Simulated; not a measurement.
Values are calculated unless marked as measured or tabulated.
Tl III, 79 electrons, occupied as [Xe] 4f14 5d10 6s1 (the NIST ground configuration). Level of theory: Dirac Kohn-Sham, LDA (Slater exchange, Perdew-Wang correlation), spin-unpolarised, spherical densities, point nucleus (a radial shooting solver on a logarithmic mesh with Libxc functionals).

Radial electron density D(r) = 4 pi r^2 rho(r):

r (bohr)  D(r) (e/bohr)
0.002445          40.28
0.003313          57.11
0.004491          77.07
0.006135          97.88
0.008314          113.3
0.01127           118.5
0.01527           112.4
0.02086           104.8
0.02827           113.0
0.03832           138.2
0.05193           151.4
0.07038           132.2
0.09616           121.0
0.1303            140.9
0.1766            122.2
0.2394            81.45
0.327             91.93
0.4432            80.30
0.6006            40.27
0.814             25.35
1.103             18.55
1.507             9.125
2.043             3.300
2.768            0.8446
3.752            0.1204
5.125          0.006321

D(r) has 4 maxima, at r = 0.0110, 0.0503, 0.139, 0.360 bohr, and minima at 0.0215, 0.0895, 0.255 bohr, inside which lie 2.02, 11.03, 30.05 electrons.

Cost: the calculation behind this took 0.26 s on one thread (processor not recorded).
